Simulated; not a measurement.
`[CH3][Ga]([F])[SH]` + `C#CN` → `C#CNC` + `[F][GaH][SH]` at 400 K and 1 bar (substitution at a C–Ga bond).

Program: an electronic-structure code. Geometries: PBE0-D4/def2-TZVP. ΔE: electronic, gas phase. CCSD(T)/CBS is the MP2 limit (def2-TZVPP, def2-QZVPP) plus CCSD(T) − MP2 in def2-TZVPP, frozen cores. This one scheme is used for every species. For Ga outer-core shells are correlated without core-valence functions, which leaves a few kJ/mol of doubt a bond. Scalar relativity is left out up to krypton. Each species was taken in one conformer, which may not be the lowest.

| species | CCSD(T)/CBS energy (Eh) | H − E (kJ/mol) | S (J/(mol·K)) |
| --- | --- | --- | --- |
| `[CH3][Ga]([F])[SH]` | -2462.06172 | 156.2 | 390.9 |
| `C#CN` | -132.52893 | 136.4 | 272.8 |
| `C#CNC` | -171.77864 | 216.9 | 315.9 |
| `[F][GaH][SH]` | -2422.78377 | 71.1 | 325.5 |

H − E and S are ideal-gas, rigid-rotor, harmonic terms from PBE0-D4/def2-TZVP, for one conformer and one mirror image of each species. 1 Eh = 2625.50 kJ/mol, R = 8.31446 J/(mol·K).

**Question.** By hand: ΔE, ΔH, ΔS and ΔG.

**Answer.** ΔE = (-171.77864) + (-2422.78377) − (-2462.06172) − (-132.52893) = 0.02824 Eh = 74.1 kJ/mol. Δ(H − E) = 216.9 + 71.1 − 156.2 − 136.4 = -4.6, so ΔH = 69.5 kJ/mol. ΔS = 315.9 + 325.5 − 390.9 − 272.8 = -22.3 J/(mol·K). ΔG = 69.5 − 400 × (-22.3)/1000 = 78.4 kJ/mol.

**Question.** By hand: the equilibrium constant, and the temperature at which ΔG would vanish if ΔH and ΔS stayed fixed.

**Answer.** log₁₀ K = −ΔG/(RT ln 10) = -10.2. ΔH and −TΔS have one sign here, so there is no such temperature.

ΔH outweighs TΔS. A doubt of 5 kJ/mol in ΔE shifts log₁₀ K by 0.7 here. Other conformers and mirror images would add mixing entropy, several J/(mol·K) or more a flexible species. Modes under 60 cm⁻¹, often nearly free rotors, make the harmonic entropy too high. These are equilibria of isolated gas molecules and say nothing of rates. Largest T1 diagnostic: 0.014 (customary marks: 0.02 for closed shells, 0.045 for open ones).

Wall times of runs on species here (5 to 9 atoms): PBE0-D4/def2-TZVPP single point (4 runs), 0.6 to 3.1 s each on 2 to 4 threads; PBE0-D4/def2-TZVP relaxation (4 runs), 4.1 to 90 s each on 2 to 4 threads; CCSD(T)/def2-TZVPP single point (4 runs), 3.3 to 82 s each on 2 to 4 threads; CCSD(T)/def2-QZVPP single point (2 runs), 17 s to 2.9 min each on 2 threads, plus one NVIDIA H100 GPU for one of the runs. The processor was Arm Neoverse V1 (where recorded). Some hosts and some GPUs were shared with other jobs. The program was a development build.
